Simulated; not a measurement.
Starting geometry of a relaxation: ReO2H3, start shape: trigonal bipyramidal, trans H/H.

```xyz
6

Re     0.0213     0.0000     0.0000
H      0.0213     0.0000     1.7522
H      0.0213     0.0000    -1.7522
H      1.7736     0.0000     0.0000
O     -0.9188     1.6284     0.0000
O     -0.9188    -1.6284     0.0000
```
Charge 0, spin multiplicity 1.

What does the optimisation end at, by PBE-D3(BJ)/def2-TZVP with def2 ECPs, restricted?

After 7 energy evaluations the energy has fallen by 81.0 kcal/mol and the intended bonds are there, in a shape that is five-coordinate with largest angles of 126° and 121°. The end point (C2v): minimum.

Final geometry:
```xyz
6

Re    -0.2910     0.0000     0.0000
H      0.5240     0.0000     1.4424
H      0.5240     0.0000    -1.4424
H      1.3894     0.0000     0.0000
O     -1.0732     1.5251     0.0000
O     -1.0732    -1.5251     0.0000
```

Spin–orbit coupling is left out, which matters for heavy atoms. Bonds are judged by distance (1.2 times the sum of covalent radii, 1.32 for bridging hydrogen, 1.5 where pieces are held stiffly; atoms across a flat four-ring of two O, N, S or halogen bridges, and doubly bridged s-block atoms, are not joined).
